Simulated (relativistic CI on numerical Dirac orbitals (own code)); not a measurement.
Radial Dirac CI calculation of Fl70+: levels, rates and radial parameters.

Command:

```sh
python run_levels.py task.json out
```

Input:

```
atom Fl  Z=114  charge=70  electrons=44
nucleus A=290  rms_radius_fm=6.1036
hamiltonian dirac-coulomb  breit=on  qed=on  c_scale=1
orbitals kli  potential=per-configuration
slater_scale 1
correlation none
mixing on
configurations
  [Kr] 4d8
  [Kr] 4d7 4f
  [Kr] 4d6 4f2
  [Ar] 3d10 4s2 4p5 4d9
  [Ar] 3d10 4s2 4p4 4d10
  [Ar] 3d10 4s2 4p5 4d8 4f
  [Ar] 3d10 4s 4p6 4d9
  [Ar] 3d10 4s 4p6 4d8 4f
  [Kr] 4d7 5s
  [Kr] 4d6 4f 5s
  [Ar] 3d10 4p6 4d10
  [Ar] 3d10 4s2 4p4 4d9 4f
  [Kr] 4d7 5p
  [Ar] 3d10 4s 4p5 4d10
  [Ar] 3d10 4p6 4d8 4f2
  [Ar] 3d10 4s2 4p5 4d8 5s
  [Kr] 4d7 5f
  [Kr] 4d6 5s 5p
  [Ar] 3d10 4s2 4p4 4d9 5p
  [Ar] 3d10 4s2 4p5 4d7 5s2
  [Ar] 3d10 4s 4p5 4d9 5s
  [Ar] 3d10 4p6 4d9 4f
  [Ar] 3d10 4s2 4p5 4d8 5d
  [Kr] 4d7 6p
  [Ar] 3d10 4s 4p6 4d8 5s
  [Ar] 3d10 4p6 4d9 5p
end
```

Hardware: one thread of Neoverse-V1, on a shared host. Rates were computed among at most 200 levels.

**Question.** How large is the problem, and how long does it take?

**Answer.** 5962 determinants at the lowest M give 5962 levels; 186 SCF iterations in all; about 6.2 s of CPU and 0.23 GiB at the peak.
